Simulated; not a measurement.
Re0.25+, 74.75 electrons, occupied as [Xe] 4f14 6s2 5d(up 4, down 0.75) (fractional occupations, a model configuration). Calculated with a radial shooting solver on a logarithmic mesh with Libxc functionals: scalar-relativistic Kohn-Sham, LDA (Slater exchange, Perdew-Wang correlation), spin-polarised, spherical densities, finite nucleus; Fermi nuclear charge, rms radius 5.3698 fm.

Unscreened Slater integrals over Kohn-Sham orbitals (cm^-1). They are taken over the spin-up orbitals.

integral,value
"F0(6s,6s)",67685
"F0(6s,5d)",78858
"G2(6s,5d)",22248
"F0(6s,4f)",89228
"G3(6s,4f)",2484.8
"F0(5d,5d)",107040
"F2(5d,5d)",54157
"F4(5d,5d)",35295
"F0(5d,4f)",141080
"F2(5d,4f)",30809
"F4(5d,4f)",14179
"G1(5d,4f)",11212
"G3(5d,4f)",9881.1
"G5(5d,4f)",7727.5
"F0(4f,4f)",347610
"F2(4f,4f)",168780
"F4(4f,4f)",106640
"F6(4f,4f)",76931

Derived for the open shells (J is the average intra-shell exchange parameter used in DFT+U). 5d: Racah B = F2/49 - 5 F4/441 = 705.1 cm^-1, C = 35 F4/441 = 2801 cm^-1, C/B = 3.97, F4/F2 = 0.652, J = (F2 + F4)/14 = 6389 cm^-1.

The calculation behind this took 0.37 s of wall time on one thread (processor not recorded).
